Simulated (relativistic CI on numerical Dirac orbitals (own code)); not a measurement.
**Cm XXXIX: q coefficients and field-shift factors**

Computed by Dirac-Coulomb-Breit CI, KLI orbitals optimised for each configuration, derivatives by finite differences, unscaled Slater integrals, QED left out (own radial code, finite nucleus).

Configurations in the expansion (outside the closed core [Ar] 3d10 4s2): 4p⁶4d¹⁰4f¹², 4p⁶4d⁹4f¹³, 4p⁶4d¹⁰4f¹¹5s, 4p⁶4d⁸4f¹⁴, 4p⁶4d¹⁰4f¹⁰5s², 4p⁶4d¹⁰4f¹¹5p, 4p⁵4d¹⁰4f¹³, 4p⁶4d¹⁰4f¹¹5d. Levels of other configurations are missing.

With x = (α/α₀)² − 1 an excitation energy changes as ω = ω₀ + qx; K = 2q/ω₀ is the relative enhancement. Terms are leading LS components, so labels can repeat. The field-shift factor is F = δν/δ⟨r²⟩ for the transition from the lowest level.

Lowest level 4p⁶4d¹⁰4f¹² ³H6.

```csv
Level,ω₀ (cm⁻¹),q (cm⁻¹),K,F (GHz/fm²)
4p⁶4d¹⁰4f¹² ³F4,13320,-1691,-0.254,0.164
4p⁶4d¹⁰4f¹² ¹D2,62276,3116,0.1,2.11
4p⁶4d¹⁰4f¹² ³H5,116788,112200,1.92,16
4p⁶4d¹⁰4f¹² ³F4,132805,113100,1.7,16.6
4p⁶4d¹⁰4f¹² ³F3,137354,113400,1.65,16.7
4p⁶4d¹⁰4f¹² ³P0,141139,11050,0.157,5.51
4p⁶4d¹⁰4f¹² ³P2,181662,114900,1.26,18.2
4p⁶4d¹⁰4f¹² ¹I6,196001,106500,1.09,17.8
4p⁶4d¹⁰4f¹² ³P1,212420,114500,1.08,19
4p⁶4d¹⁰4f¹² ³H4,247096,226200,1.83,32.7
4p⁶4d¹⁰4f¹² ¹D2,292355,221800,1.52,33.5
4p⁶4d¹⁰4f¹² ¹S0,400082,216600,1.08,36.5
4p⁶4d¹⁰4f¹¹5s ⁵I°8,1933020,-1.891e+06,-1.96,6310
4p⁶4d¹⁰4f¹¹5s ³I°7,1951770,-1.884e+06,-1.93,6280
4p⁶4d¹⁰4f¹¹5s ³G°5,1977190,-1.893e+06,-1.91,6300
4p⁶4d¹⁰4f¹¹5s ³F°4,1987386,-1.888e+06,-1.9,6290
4p⁶4d¹⁰4f¹¹5s ³H°6,1990625,-1.888e+06,-1.9,6300
4p⁶4d¹⁰4f¹¹5s ¹H°5,2001768,-1.881e+06,-1.88,6290
4p⁶4d¹⁰4f¹¹5s ³P°2,2005372,-1.889e+06,-1.88,6300
4p⁶4d¹⁰4f¹¹5s ³D°1,2010843,-1.888e+06,-1.88,6290
4p⁶4d¹⁰4f¹¹5s ³D°3,2047943,-1.88e+06,-1.84,6300
4p⁶4d¹⁰4f¹¹5s ⁵I°7,2051836,-1.777e+06,-1.73,6310
4p⁶4d¹⁰4f¹¹5s ³D°2,2054280,-1.877e+06,-1.83,6290
```

At this charge energies of transitions that change n are usually good to better than 1 %, and those within a shell (Δn = 0) to a few per cent. Terms inside the open d or f shell come out 10 to 20 % too wide with unscaled integrals.
